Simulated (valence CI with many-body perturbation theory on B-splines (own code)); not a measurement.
The numbers below are computed, except where a source is named.
Sensitivity of CI+MBPT for Lr⁸⁹⁺

Method: relativistic CI+MBPT: four valence electrons over a frozen Dirac-Fock core [Ne], a basis of 6 s, 6 p, 5 d, 3 f, 1 g functions for each j, with the one-electron correlation potential Σ1, the two-electron term Σ2, the three-electron term Σ3, Breit, model QED; selected CI, second order for the rest, scaled by the run's own slope (own B-spline code, finite nucleus).

The last digits are not significant, and no measured levels were compared; by estimate large intervals hold to a few tenths of a per cent, small ones and those within an open d or f shell to about a per cent.

The reference run has the lowest level (3s^2 3p1/2^2) J=0 and an ionisation energy of 15349.3 eV. Its largest variational space holds 9993 state functions.

Levels are named by their leading jj configuration (3d3/2^4 stands for four electrons in 3d with j = 3/2), which in mixed levels can hold well under half, so a name can repeat and another be missing.

Changed runs:
A. lowest core n in screening and Σ2 1 → 3
B. scale of Σ2 1 → 1.2
C. size limit of the variational space 10000 → 1500; QED terms on → off; second order for the rest on → off
D. start configuration 3s2 3p2 → 3s4 (bad on purpose)

Excitation energies of the reference run in eV, and shifts in cm⁻¹:

```tsv
Level	Reference	B	C
(3s^2 3p1/2 3p3/2) J=1	1865.9	+604	-903
(3s^2 3p1/2 3p3/2) J=2	1878.3	+547	-75
(3s 3p1/2^2 3p3/2) J=2	2163.5	+347	+114532
(3s 3p1/2^2 3p3/2) J=1	2195.5	+29	+89730
(3s^2 3p1/2 3d3/2) J=2	2201.1	+108	+38494
(3s^2 3p1/2 3d3/2) J=1	2283.9	-1353	+63111
(3s 3p1/2^2 3d3/2) J=1	2506.6	-270	+151556
(3s 3p1/2^2 3d3/2) J=2	2518.8	-328	+152519
(3s^2 3p1/2 3d5/2) J=2	2604.4	-392	+29459
(3s^2 3p1/2 3d5/2) J=3	2608.5	-224	+27903
(3s 3p1/2^2 3d5/2) J=3	2903.0	-654	+144937
(3s 3p1/2^2 3d5/2) J=2	2925.9	-687	+146389
Ionisation energy (eV)	15349.3	+0.099	+3.6
```

Run A: It gave no result: the setting left no core shell for the response of the core. The program said: "need at least one array to concatenate".

Run D: It gave no result: a shell was given more electrons than it holds. The program said: "a valence shell holds more than 4l+2 electrons".

Timing: 4 of the runs behind this (1 unconverged or failed) lasted 7.6 to 12 s of wall time each, on one thread of Arm Neoverse V1. The hosts were shared with other jobs, which can slow a run.
